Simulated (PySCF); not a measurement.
# Polarisability of `C[CH+]c1ccccc1`

Compound: C₈H₉ (charge +1).
Structure used (PBE0-D3(BJ)/def2-SVP), in Å, numbered top down from 1:
```
atom  x, y, z in Å
C1     2.6534    0.2736   -0.0879
C2     1.4750   -0.5112   -0.4309
C3     0.1415   -0.2575   -0.1252
C4    -0.2758    0.8890    0.6216
C5    -1.6125    1.0834    0.8894
C6    -2.5586    0.1516    0.4264
C7    -2.1796   -0.9820   -0.3079
C8    -0.8444   -1.1888   -0.5829
H9     3.3645   -0.3793    0.4540
H10    3.1926    0.5225   -1.0223
H11    2.4674    1.1847    0.4899
H12    1.6674   -1.4252   -1.0095
H13    0.4622    1.6089    0.9788
H14   -1.9415    1.9550    1.4582
H15   -3.6174    0.3160    0.6450
H16   -2.9354   -1.6887   -0.6549
H17   -0.5245   -2.0647   -1.1533
```

Level: CAM-B3LYP/def2-SVPD (PySCF), static field, nuclei fixed, core orbitals frozen in the response. The polarisability tensor in these axes (au):

```
x   144.27  -0.08 -10.57
y    -0.08  78.60  16.91
z   -10.57  16.91  62.42
```

Q: Diagonalise the tensor; give its mean and Δα, where Δα² is half the sum of the squared differences of the eigenvalues.

A: Principal values 50.91, 88.69 and 145.69 au; mean 95.10 au = 14.09 Å³ = 15.68 × 10⁻⁴⁰ C²·m²/J; Δα = 82.64 au (87 % of the mean).

Q: In TDDFT the mean static polarisability is Σ f/ω² over all singlet excitations (ω in hartree). How much of it do the 10 lowest give? Their energies (eV) and oscillator strengths: 3.46, 0.0316; 4.58, 0.5050; 5.09, 0.0001; 5.56, 0.0000; 6.12, 0.0026; 6.63, 0.2177; 6.74, 0.0033; 6.83, 0.0029; 7.21, 0.2870; 7.54, 0.0004.

A: They add up to 27.66 au, 29.1 % of the 95.10 au; the largest single term is 17.80 au, from the state at 4.58 eV. Terms in order: 1.95, 17.80, 0.00, 0.00, 0.05, 3.66, 0.05, 0.05, 4.09, 0.01 au. Higher excitations give the rest. The strengths listed sum to 1.051.

Q: Directions of the eigenvectors, and the extent of the frame along each?

A: Largest value along (0.99, -0.03, -0.13), where the nuclei span 6.97 Å; middle along (0.10, 0.85, 0.51), 4.63 Å; least along (0.10, -0.52, 0.85), 1.74 Å. The response follows the extents in order.

Q: What depolarisation ratio follows for Rayleigh scattering of linearly polarised light, taking the static tensor?

A: ρ = 3Δα²/(45ᾱ² + 4Δα²) = 20490.0/(406972 + 27320.0) = 0.0472.

Q: Give the eigenvalues of the traceless quadrupole moment Θ = ½Σq(3rr − r²1), origin at the centre of nuclear charge.

A: -23.08, -2.05, 25.13 D·Å. The values depend on the origin, since the species is charged. The electronic extent ⟨r²⟩ about the same centre is 1003 bohr², a root-mean-square distance of 2.24 Å for the 56 electrons.

Isolated species at its PBE0-D3(BJ)/def2-SVP geometry (one conformer only).

Cost: the TDDFT CAM-B3LYP/def2-SVPD run behind this (17 atoms in its input) took 3.2 min (wall time) on one thread (processor not recorded).
